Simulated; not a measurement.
Reactions of CH3BClI (`BC(Cl)I`).

Isolated molecules relaxed with PBE0-D4/def2-TZVP; ΔE leaves out vibrations. CCSD(T)/CBS adds triple-zeta CCSD(T) − MP2 to the extrapolated MP2 energy (def2 sets, frozen cores). This one scheme is used for every species. DFT in def2-TZVPP. Elements past krypton have def2 core potentials. For I outer-core shells are correlated without core-valence functions, which leaves a few kJ/mol of doubt a bond. Each species was taken in one conformer, which may not be the lowest. Close contacts that the SMILES don't draw, and that count in the energies: I···B 2.47 Å in `BC(Cl)I`; Cl···B 2.15 Å in `BC(F)Cl`.

```
                                                   reaction  B2PLYP (eV)  HF/CBS(def2) (eV)  CCSD(T)/CBS(def2) (eV)
            `BC(Cl)I` + `CB(F)CCl` → `BCB(C)F` + `ClC(Cl)I`         0.32               0.22                    0.32
                `BC(Cl)I` + `C=C=NC` → `BN=C=C` + `CC(Cl)I`        -1.32              -1.45                   -1.27
                  `BC(Cl)I` + `BC(C)C` → `BCC(B)C` + `ClCI`         0.24               0.45                    0.18
                    `BC(Cl)I` + SiH₄ → `[SiH3]C(Cl)I` + BH₃         0.53               0.25                    0.48
          `BC(Cl)I` + `O[SiH](O)F` → `BO[SiH](O)F` + `ClCI`        -1.02              -1.42                   -0.95
        `BC(Cl)I` + `CN[SiH2]Cl` → `BN(C)[SiH2]Cl` + `ClCI`        -1.07              -1.28                   -1.05
`BC(Cl)I` + `C[SiH2]S[SiH3]` → `BS[SiH2]C` + `[SiH3]C(Cl)I`         0.09              -0.05                    0.09
        `BC(Cl)I` + `O[SiH]1BO1` → `B[SiH]1BO1` + `OC(Cl)I`         2.12               2.12                    2.19
                           `BC(Cl)I` + H–F → `BC(F)Cl` + HI         0.45               0.19                    0.66
`BC(Cl)I` + `O[SiH2]N[SiH3]` → `B[SiH2]N[SiH3]` + `OC(Cl)I`         2.46               2.31                    2.51
```

Largest T1 diagnostic: 0.021, for `B[SiH]1BO1`.

Wall times of runs on species here (2 to 15 atoms): PBE0-D4/def2-TZVPP single point (27 runs), 0.15 to 6 s each on 2 to 4 threads; PBE0-D4/def2-TZVP relaxation (27 runs), 0.76 to 66 s each on 2 to 4 threads; CCSD(T)/def2-TZVPP single point (27 runs), 0.25 s to 6.8 min each on 2 to 4 threads, plus one NVIDIA H100 GPU for one of the runs; PBE0-D4/def2-TZVP vibrational analysis (23 runs), 1.2 s to 5.3 min each on 2 to 4 threads. They ran on various AMD EPYC, Arm Neoverse and Intel Xeon processors (where recorded). Some hosts and some GPUs were shared with other jobs. The program was a development build.
